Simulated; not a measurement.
AuCl, charge +1, doublet, geometry from GFN2-xTB (such geometries of metal compounds can be far from the true shape) (the multiplicity is a formal guess) (core potentials on Au), with bond 2-1 at 1.5 times its length.

Here is a job for the program.
Input:
```yaml
crystal:
  periodic: [false, false, false]
  atoms:
    - {symbol: Au, position_ang: [-0.00000000, -0.00000000, -0.39469027]}
    - {symbol: Cl, position_ang: [0.00000000, 0.00000000, 2.94856851]}
basis:
  gaussian:
    orbitals: def2-SV_P_.json
hamiltonian:
  xc: hf
total_charge: 1
magnetization: {spin_polarized: true, initial_magnetization: 1}
scf: {lower_state_search: off}
```
The basis file holds def2-SV(P) in the JSON format of the Basis Set Exchange.

Q: What does this run give for the number of basis functions, <S^2>, total energy?

A: 
```json
{
  "number_of_basis_functions": "43",
  "<S^2>": "0.756",
  "total_energy": "-593.834252 Ha"
}
```
